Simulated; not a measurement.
Charge is removed step by step from the 6d (averaged over the sub-levels emptied) level of Th, starting from [Rn] 6d2 7s2. Method: Dirac Kohn-Sham, PBE, spin-unpolarised, spherical densities, finite nucleus; open shells are shared between the two j in proportion to 2j + 1; Fermi nuclear charge, rms radius 5.7848 fm; computed with a radial shooting solver on a logarithmic mesh with Libxc functionals.

removed (e) = 0: E - E(0) (eV) 0.000; eigenvalue (eV) -3.091; E minus straight line (eV) 0.000
removed (e) = 0.125: E - E(0) (eV) 0.432; eigenvalue (eV) -3.821; E minus straight line (eV) -0.343
removed (e) = 0.25: E - E(0) (eV) 0.956; eigenvalue (eV) -4.574; E minus straight line (eV) -0.592
removed (e) = 0.375: E - E(0) (eV) 1.576; eigenvalue (eV) -5.349; E minus straight line (eV) -0.747
removed (e) = 0.5: E - E(0) (eV) 2.294; eigenvalue (eV) -6.143; E minus straight line (eV) -0.803
removed (e) = 0.625: E - E(0) (eV) 3.113; eigenvalue (eV) -6.957; E minus straight line (eV) -0.759
removed (e) = 0.75: E - E(0) (eV) 4.034; eigenvalue (eV) -7.789; E minus straight line (eV) -0.612
removed (e) = 0.875: E - E(0) (eV) 5.061; eigenvalue (eV) -8.638; E minus straight line (eV) -0.359
removed (e) = 1: E - E(0) (eV) 6.195; eigenvalue (eV) -9.504; E minus straight line (eV) 0.000

Removing the whole electron costs 6.195 eV by Delta-SCF, against 3.091 eV from minus the eigenvalue at the starting occupation. Slater's transition state (half an electron removed) gives 6.143 eV. Integrating minus the eigenvalue over the occupation (Janak's theorem) gives 6.195 eV. The mean slope of the eigenvalue, de/dn, is 6.41 eV per electron. Ionisation energy of Th in the NIST Atomic Spectra Database: 6.307 eV (measured).

Beside tabulated values, note that spin-unpolarised runs miss the spin-polarisation part of the exchange energy of open shells.

Cost: 9 timed runs behind this needed 0.17 to 0.23 s of wall time each (median 0.2 s), on one thread (processor not recorded).
